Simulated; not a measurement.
All-electron atom: Ge+ in [Ar] 3d10 4s2 4p1. Method: Dirac Kohn-Sham, PBE, spin-unpolarised, spherical densities, finite nucleus; open shells are shared between the two j in proportion to 2j + 1; Fermi nuclear charge, rms radius 4.0742 fm; computed with a radial shooting solver on a logarithmic mesh with Libxc functionals.

Spin-orbit splittings of the eigenvalues, e(l+1/2) - e(l-1/2), with zeta = 2 splitting/(2l+1) and mean radii in bohr:

| shell | occ. | splitting (eV) | zeta (eV) | <r> j=l-1/2 | <r> j=l+1/2 |
|---|---|---|---|---|---|
| 2p | 6 | 31.87 | 21.25 | 0.1812 | 0.1848 |
| 3p | 6 | 4.276 | 2.851 | 0.6398 | 0.6505 |
| 3d | 10 | 0.5857 | 0.2343 | 0.7318 | 0.7371 |
| 4p | 1 | 0.2436 | 0.1624 | 2.529 | 2.568 |

Run time: the calculation behind this took 0.12 s on one thread (processor not recorded).
